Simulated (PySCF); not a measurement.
**Electron correlation in Rn⁺ (radon, charge +1)**

[Xe] 4f14 5d10 6s2 6p5, 2P determinant. All numbers are calculated (PySCF 2.14, the spin-free X2C one-electron Hamiltonian (Gaussian nucleus), in aug-cc-pwCVTZ-DK3). Frozen: [Xe] 4f14 5d10; 7 electrons correlated.

```tsv
level	correlation energy (mhartree)
CCSD	-124.48
(T)	-3.45
CCSD(T)	-127.93
```

Diagnostics: T1 = 0.0055, D1 = 0.0150, largest double amplitude 0.028.

Task: Is a single reference adequate?

Result: Yes, within this model without spin-orbit coupling: T1 lies below 0.03 and no double amplitude reaches 0.07.
